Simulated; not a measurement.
Relaxation path of Ge2Se3 (start arrangement: trapezoid, atoms in the order Se-Ge-Se-Ge-Se). Level of theory: B3LYP (VWN5)-D3(BJ)/def2-TZVP, restricted.

```xyz
5

Se    -2.4083    -0.8381     0.0000
Ge    -1.2041     1.2571     0.0000
Se     0.0000    -0.8381     0.0000
Ge     1.2041     1.2571     0.0000
Se     2.4083    -0.8381     0.0000
```
Charge 0, spin multiplicity 1.

Energy above the end point at the optimiser's evaluations (trial steps that it rejected included):

```
evaluation | kcal/mol
        1 | ############################## 58.84
        2 | ########## 19.53
        3 | ### 6.73
        4 |  0.40
        5 |  0.07
        6 |  0.00
        7 |  0.00
        8 |  0.00
```

Distances along the way (Å):

```
evaluation  Ge2–Ge4
----------  -------
1              2.41
2              2.67
3              3.05
5              3.46
6              3.46
8              3.47
```

Outcome: the atoms rearrange to a network that is planar, 6 bonds (2 Ge with 2 neighbours, 2 Se with 2 neighbours, 1 Se with 4 neighbours); saddle of order 2, 99i, 56i cm⁻¹ (C2v). The multiplicity was held at 1; other spin states were not compared, and one may lie lower. The symmetry of the start probably held the run here.
